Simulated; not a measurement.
Ds, 110 electrons, occupied as [Rn] 5f14 6d9 7s1 (a chosen configuration; the ground configuration is not known). All-electron calculation, scalar-relativistic Kohn-Sham, r2SCAN, spin-polarised, spherical densities, finite nucleus; open shells are filled with parallel spins first (spin-orbit coupling, left out, can overturn this in heavy ions); meta-GGA in the generalised Kohn-Sham scheme; Fermi nuclear charge, rms radius 6.05 fm (estimated from 0.836 A^(1/3) + 0.57 fm). Program: a radial shooting solver on a logarithmic mesh with Libxc functionals.

Normalised radial functions P(r) = r R(r), r in bohr:

r            6d up  6d down
0.0007346   0.0000   0.0000
0.001004    0.0000   0.0000
0.001371    0.0001   0.0001
0.001873    0.0001   0.0001
0.002559    0.0003   0.0003
0.003496    0.0006   0.0006
0.004814    0.0013   0.0013
0.006577    0.0029   0.0029
0.008985    0.0062   0.0063
0.01227     0.0130   0.0132
0.01677     0.0263   0.0267
0.02291     0.0505   0.0513
0.0313      0.0895   0.0909
0.0431      0.1423   0.1445
0.05888     0.1857   0.1885
0.08044     0.1748   0.1775
0.1099      0.0594   0.0602
0.1501     -0.1391  -0.1413
0.2051     -0.2589  -0.2629
0.2802     -0.1075  -0.1090
0.3859      0.2468   0.2508
0.5272      0.3743   0.3797
0.7202      0.0392   0.0385
0.9839     -0.4850  -0.4935
1.344      -0.7829  -0.7905
1.836      -0.7433  -0.7399
2.509      -0.5190  -0.5103
3.455      -0.2744  -0.2725
4.72       -0.1100  -0.1152
6.448      -0.0308  -0.0357
8.809      -0.0055  -0.0074

6d up: eigenvalue -6.371 eV, 3 radial nodes at r = 0.121, 0.310, 0.738 bohr, <r> = 1.93 bohr, 90 % of the charge inside 3.00 bohr. 6d down: eigenvalue -5.146 eV, 3 radial nodes at r = 0.121, 0.310, 0.737 bohr, <r> = 1.93 bohr, 90 % of the charge inside 3.01 bohr.

Cost: the calculation behind this took 0.29 s of wall time on one thread (processor not recorded).
